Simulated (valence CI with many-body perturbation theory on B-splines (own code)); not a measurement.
## Th⁵¹⁺: E2, M1 decay

Level of theory: configuration interaction combined with many-body perturbation theory (CI+MBPT): three valence electrons over a frozen Dirac-Fock core [Kr], a basis of 7 s, 7 p, 8 d, 6 f, 4 g, 1 h functions for each j, with the one-electron correlation potential Σ1, the two-electron term Σ2, the three-electron term Σ3, Breit, model QED; selected CI, second order for the rest, scaled by the run's own slope (own B-spline code, finite nucleus).

No measured spectrum was set against this ion. As an estimate, large intervals hold to a few tenths of a per cent, small ones and those within an open d or f shell to about a per cent. The list stops below the first excitations out of the core.

Lines 1 to 50 of 51 in falling wavelength, among levels below 175.90 eV, chosen from the decays that carry over 1 % of a level's rate. Wavelengths and rates use the calculated energies. Electric multipoles are in the length gauge, E1 and E2 with the static RPA response of the core. Weak lines are less certain than strong ones. Lines between different terms over intervals too small for the method are left out, as are lines whose strength nearly cancels. The highest levels of a list are the least certain. Branching is blank where the lifetime is uncertain.

Levels are named by their leading jj configuration (3d3/2^4 stands for four electrons in 3d with j = 3/2), which in mixed levels can hold well under half, so a name can repeat and another be missing. Letters in brackets count levels of one name in rising energy.

```tsv
λ vac (nm)	Upper	Lower	Type	A (s⁻¹)	Branch %
226.5	(4d3/2^2 4d5/2) J=9/2	(4d3/2^2 4d5/2) J=5/2 [a]	E2	2.09e-04	
223.2	(4d3/2^2 4d5/2) J=7/2	(4d3/2^2 4d5/2) J=5/2 [a]	M1	9.49e+02	49.6
101.0	(4d3/2^2 4d5/2) J=5/2 [b]	(4d3/2^2 4d5/2) J=7/2	M1	1.07e+03	1.0
82.76	(4d3/2^2 4d5/2) J=5/2 [b]	(4d3/2^2 4d5/2) J=3/2	M1	3.80e+03	3.7
69.52	(4d3/2^2 4d5/2) J=5/2 [b]	(4d3/2^2 4d5/2) J=5/2 [a]	M1	1.46e+03	1.4
31.37	(4d5/2^3) J=3/2	(4d3/2 4d5/2^2) J=3/2 [b]	M1	7.98e+04	3.0
31.32	(4d3/2 4d5/2^2) J=3/2 [a]	(4d3/2^2 4d5/2) J=5/2 [b]	M1	6.32e+04	2.5
29.93	(4d3/2 4d5/2^2) J=5/2 [a]	(4d3/2^2 4d5/2) J=5/2 [b]	M1	3.19e+05	22.6
27.71	(4d5/2^3) J=5/2	(4d3/2 4d5/2^2) J=3/2 [b]	M1	1.79e+05	5.9
26.63	(4d3/2 4d5/2^2) J=5/2 [b]	(4d3/2^2 4d5/2) J=5/2 [b]	M1	4.02e+05	48.6
26.60	(4d3/2 4d5/2^2) J=7/2 [b]	(4d3/2^2 4d5/2) J=5/2 [b]	M1	1.08e+05	16.6
26.38	(4d3/2 4d5/2^2) J=7/2 [a]	(4d3/2^2 4d5/2) J=7/2	M1	4.27e+05	19.1
26.06	(4d5/2^3) J=9/2	(4d3/2 4d5/2^2) J=11/2	M1	9.40e+04	3.7
25.83	(4d3/2^2 4d5/2) J=5/2 [a]	(4d3/2^3) J=3/2	M1	1.30e+06	100.0
24.92	(4d3/2 4d5/2^2) J=9/2	(4d3/2^2 4d5/2) J=7/2	M1	4.80e+05	36.4
24.88	(4d3/2 4d5/2^2) J=9/2	(4d3/2^2 4d5/2) J=9/2	M1	8.39e+05	63.5
24.81	(4d5/2^3) J=3/2	(4d3/2 4d5/2^2) J=5/2 [b]	M1	8.90e+04	3.3
24.38	(4d3/2^2 4d5/2) J=3/2	(4d3/2^3) J=3/2	M1	1.01e+06	99.9
23.99	(4d3/2 4d5/2^2) J=3/2 [a]	(4d3/2^2 4d5/2) J=1/2	M1	2.65e+05	10.6
23.62	(4d5/2^3) J=9/2	(4d3/2 4d5/2^2) J=9/2	M1	1.02e+06	39.6
23.59	(4d3/2 4d5/2^2) J=7/2 [a]	(4d3/2^2 4d5/2) J=5/2 [a]	M1	1.81e+06	80.7
23.27	(4d3/2 4d5/2^2) J=1/2	(4d3/2^2 4d5/2) J=1/2	M1	1.57e+06	93.5
23.15	(4d3/2^2 4d5/2) J=7/2	(4d3/2^3) J=3/2	E2	9.64e+02	50.4
23.09	(4d3/2 4d5/2^2) J=5/2 [a]	(4d3/2^2 4d5/2) J=7/2	M1	5.32e+04	3.8
23.07	(4d3/2^2 4d5/2) J=1/2	(4d3/2^3) J=3/2	M1	3.76e+05	99.2
22.72	(4d3/2 4d5/2^2) J=3/2 [a]	(4d3/2^2 4d5/2) J=3/2	M1	1.52e+06	60.6
22.65	(4d3/2 4d5/2^2) J=11/2	(4d3/2^2 4d5/2) J=9/2	M1	5.10e+05	99.8
22.50	(4d5/2^3) J=3/2	(4d3/2 4d5/2^2) J=5/2 [a]	M1	8.55e+05	32.0
22.49	(4d5/2^3) J=5/2	(4d3/2 4d5/2^2) J=7/2 [b]	M1	2.88e+05	9.4
22.47	(4d5/2^3) J=5/2	(4d3/2 4d5/2^2) J=5/2 [b]	M1	4.61e+05	15.1
22.44	(4d5/2^3) J=9/2	(4d3/2 4d5/2^2) J=7/2 [a]	M1	1.43e+06	55.8
22.40	(4d5/2^3) J=3/2	(4d3/2 4d5/2^2) J=1/2	M1	6.53e+05	24.4
22.08	(4d3/2 4d5/2^2) J=1/2	(4d3/2^2 4d5/2) J=3/2	M1	1.02e+05	6.1
21.98	(4d3/2 4d5/2^2) J=5/2 [a]	(4d3/2^2 4d5/2) J=3/2	M1	8.89e+05	62.9
21.77	(4d5/2^3) J=3/2	(4d3/2 4d5/2^2) J=3/2 [a]	M1	9.86e+05	36.9
21.75	(4d3/2 4d5/2^2) J=3/2 [b]	(4d3/2^2 4d5/2) J=5/2 [b]	M1	8.05e+05	69.0
21.59	(4d3/2 4d5/2^2) J=3/2 [a]	(4d3/2^2 4d5/2) J=5/2 [a]	M1	6.53e+05	26.1
21.07	(4d3/2 4d5/2^2) J=5/2 [b]	(4d3/2^2 4d5/2) J=7/2	M1	3.87e+05	46.8
21.05	(4d3/2 4d5/2^2) J=7/2 [b]	(4d3/2^2 4d5/2) J=7/2	M1	2.78e+05	42.6
21.02	(4d3/2 4d5/2^2) J=7/2 [b]	(4d3/2^2 4d5/2) J=9/2	M1	2.18e+05	33.6
20.92	(4d3/2 4d5/2^2) J=5/2 [a]	(4d3/2^2 4d5/2) J=5/2 [a]	M1	1.47e+05	10.4
20.55	(4d5/2^3) J=5/2	(4d3/2 4d5/2^2) J=5/2 [a]	M1	7.79e+05	25.5
19.94	(4d5/2^3) J=5/2	(4d3/2 4d5/2^2) J=3/2 [a]	M1	8.79e+05	28.7
19.25	(4d3/2 4d5/2^2) J=5/2 [b]	(4d3/2^2 4d5/2) J=5/2 [a]	M1	3.28e+04	4.0
19.24	(4d3/2 4d5/2^2) J=7/2 [b]	(4d3/2^2 4d5/2) J=5/2 [a]	M1	4.05e+04	6.2
18.83	(4d3/2^2 4d5/2) J=5/2 [b]	(4d3/2^3) J=3/2	M1	9.43e+04	92.4
18.83	(4d3/2^2 4d5/2) J=5/2 [b]	(4d3/2^3) J=3/2	E2	1.41e+03	1.4
18.50	(4d5/2^3) J=5/2	(4d3/2 4d5/2^2) J=7/2 [a]	M1	4.59e+05	15.0
17.94	(4d3/2 4d5/2^2) J=3/2 [b]	(4d3/2^2 4d5/2) J=1/2	M1	1.76e+04	1.5
17.22	(4d3/2 4d5/2^2) J=3/2 [b]	(4d3/2^2 4d5/2) J=3/2	M1	1.15e+05	9.9
```

Time and hardware: the run behind this took 32 s (wall time) on one thread of Intel Xeon at 2.3 GHz. The host was shared with other jobs.
